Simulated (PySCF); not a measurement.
Al(F)3(OH2) (AlF₃H₂O), SMILES O.[F][Al]([F])[F] (of its parts, which are bonded in the computed structure), neutral, multiplicity 1. Atoms are numbered in the order given.

```xyz
7

Al     0.2420     0.1331     0.0000
F      1.6308    -0.7946     0.0000
F     -0.2084     0.8844    -1.4369
F     -0.2084     0.8844     1.4369
O     -1.3002    -1.0987     0.0000
H     -1.8347    -0.8538     0.7854
H     -1.8347    -0.8538    -0.7854
```

Coordinates come from a PBE-D3(BJ)/def2-SVP optimisation.

The numbers are results of PBE-D3(BJ)/def2-SVP (PySCF), not measurements.

Frequencies are harmonic and unscaled.

```json
[
 {"mode": "1", "ν (cm⁻¹)": "101", "IR (km/mol)": "0.3", "Raman (Å⁴/amu)": "0.0", "depolarisation": "–", "moving atoms (share of kinetic energy)": "F 46 %, O 29 %, H 19 %"},
 {"mode": "2", "ν (cm⁻¹)": "145", "IR (km/mol)": "18.5", "Raman (Å⁴/amu)": "0.3", "depolarisation": "0.73", "moving atoms (share of kinetic energy)": "F 53 %, O 32 %, H 12 %"},
 {"mode": "3", "ν (cm⁻¹)": "217", "IR (km/mol)": "0.1", "Raman (Å⁴/amu)": "1.1", "depolarisation": "0.75", "moving atoms (share of kinetic energy)": "F 64 %, H 23 %, Al 12 %"},
 {"mode": "4", "ν (cm⁻¹)": "229", "IR (km/mol)": "49.5", "Raman (Å⁴/amu)": "0.9", "depolarisation": "0.74", "moving atoms (share of kinetic energy)": "F 76 %, Al 16 %"},
 {"mode": "5", "ν (cm⁻¹)": "278", "IR (km/mol)": "103.4", "Raman (Å⁴/amu)": "0.2", "depolarisation": "0.75", "moving atoms (share of kinetic energy)": "F 47 %, O 26 %, Al 21 %"},
 {"mode": "6", "ν (cm⁻¹)": "280", "IR (km/mol)": "89.4", "Raman (Å⁴/amu)": "1.3", "depolarisation": "0.75", "moving atoms (share of kinetic energy)": "H 76 %, F 20 %"},
 {"mode": "7", "ν (cm⁻¹)": "463", "IR (km/mol)": "87.7", "Raman (Å⁴/amu)": "0.8", "depolarisation": "0.01", "moving atoms (share of kinetic energy)": "O 46 %, Al 45 %"},
 {"mode": "8", "ν (cm⁻¹)": "543", "IR (km/mol)": "257.7", "Raman (Å⁴/amu)": "0.6", "depolarisation": "0.27", "moving atoms (share of kinetic energy)": "H 71 %, O 21 %"},
 {"mode": "9", "ν (cm⁻¹)": "646", "IR (km/mol)": "1.9", "Raman (Å⁴/amu)": "2.9", "depolarisation": "0.75", "moving atoms (share of kinetic energy)": "H 75 %, O 13 %, F 12 %"},
 {"mode": "10", "ν (cm⁻¹)": "666", "IR (km/mol)": "24.3", "Raman (Å⁴/amu)": "5.1", "depolarisation": "0.00", "moving atoms (share of kinetic energy)": "F 93 %"},
 {"mode": "11", "ν (cm⁻¹)": "908", "IR (km/mol)": "151.6", "Raman (Å⁴/amu)": "0.2", "depolarisation": "0.75", "moving atoms (share of kinetic energy)": "Al 52 %, F 42 %"},
 {"mode": "12", "ν (cm⁻¹)": "925", "IR (km/mol)": "149.0", "Raman (Å⁴/amu)": "0.4", "depolarisation": "0.74", "moving atoms (share of kinetic energy)": "Al 53 %, F 45 %"},
 {"mode": "13", "ν (cm⁻¹)": "1557", "IR (km/mol)": "90.0", "Raman (Å⁴/amu)": "4.6", "depolarisation": "0.72", "moving atoms (share of kinetic energy)": "H 93 %"},
 {"mode": "14", "ν (cm⁻¹)": "3628", "IR (km/mol)": "68.5", "Raman (Å⁴/amu)": "63.6", "depolarisation": "0.07", "moving atoms (share of kinetic energy)": "H 96 %"},
 {"mode": "15", "ν (cm⁻¹)": "3718", "IR (km/mol)": "175.6", "Raman (Å⁴/amu)": "23.7", "depolarisation": "0.75", "moving atoms (share of kinetic energy)": "H 93 %"}
]
```
